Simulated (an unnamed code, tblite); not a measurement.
Complexes of Ni with 8 d electrons: E(high spin) − E(low spin) (eV) at several levels, gas phase, relaxed structures; the unnamed code, xTB through tblite. Each state is relaxed at the level in the geometry column; the other columns are single points. Core potentials for I in the def2 sets, no spin–orbit coupling. xTB has no spin-polarisation term. Singlets are spin-restricted. Names give formal oxidation states. The structures are stationary points that may keep the symmetry of their start. Remarks come from the PBE and PBE0 runs and from stability tests at other levels; not every state was tested.

```tsv
species	state	geometry	GFN1-xTB	GFN2-xTB	PBE-D4/def2-TZVP	r2SCAN-D4/def2-TZVP	PBE0-D4/def2-TZVP	remarks
Ni(dadMe)(CCH)2 (C8H10N2Ni)	triplet − singlet	PBE0-D4/def2-SVP	1.39	1.41	1.24	1.13	1.05	restricted SCF unstable in HF
NiI2(THF)2 (C8H16I2NiO2)	triplet − singlet	r2SCAN-D4/def2-SVP	0.58	0.44	-0.16	-0.77	-0.96	restricted SCF unstable in HF (singlet)
NiCl2(CO)2 (NiC2Cl2O2)	triplet − singlet	B3LYP-D4/def2-SVP	1.66	1.57	0.81	0.44	0.27	–
NiBr2(CNMe)2 (C4H6Br2N2Ni)	triplet − singlet	PBE-D4/def2-SVP	1.18	1.09	0.75	0.38	0.33	restricted singlet, untested (singlet)
NiMe2 (C2H6Ni)	triplet − singlet	r2SCAN-D4/def2-TZVP	1.11	1.42	0.64	0.23	-0.06	–
cis-NiI2(PMe2H)2 (C4H14I2NiP2)	triplet − singlet	r2SCAN-D4/def2-SVP	0.95	0.51	0.37	-0.02	-0.16	restricted SCF unstable in HF
trans-NiH2(NH3)2 (NiN2H8)	triplet − singlet	B3LYP-D4/def2-SVP	1.25	1.35	1.05	0.73	0.59	–
cis-NiMe2(NCMe)2 (C6H12N2Ni)	triplet − singlet	r2SCAN-D4/def2-SVP	1.70	1.59	1.46	1.10	0.80	restricted SCF unstable in HF
NiH2(SeMe2)2 (C4H14NiSe2)	triplet − singlet	PBE-D4/def2-SVP	1.96	1.32	1.53	1.16	0.96	–
```

Over the 9 species that have every level, the mean is 1.31 at GFN1-xTB, 1.19 at GFN2-xTB, 0.85 at PBE-D4/def2-TZVP, 0.49 at r2SCAN-D4/def2-TZVP, 0.31 at PBE0-D4/def2-TZVP.

Time and hardware: 165 timed runs behind this (inputs of 7 to 29 atoms), on 1 to 6 threads of various AMD EPYC, Arm Neoverse and Intel Xeon processors, plus one NVIDIA H100 GPU for 26 of the runs. For example: r2SCAN-D4/def2-TZVP relaxation in the unnamed code (9 atoms), 79 s on 2 threads. The hosts and some GPUs were shared with other jobs. The unnamed code was a development build.
